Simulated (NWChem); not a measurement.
|  | SMILES | formula | geometry optimised at |
|---|---|---|---|
| A | [Cl][InH2] | InH2Cl | PBE0/def2-SVP |
| B | [OH][InH2] | InH3O | PBE0/def2-SVP |
| C | [F][Bi]([Br])[Br] | BiBr2F | PBE-D3(BJ)/def2-SVP |
| D | C[NH][In]([Cl])[Cl] | CH4Cl2InN | PBE0/def2-SVP |

**Question.** Rank by dipole moment, lowest first, as NWChem gives it at PBE/def2-SVP; def2 core potentials past Kr. Flexible species stand in one conformer each, which need not be the lowest.

**Answer.** B (1.57 D), A (2.52 D), D (3.12 D), C (3.75 D)
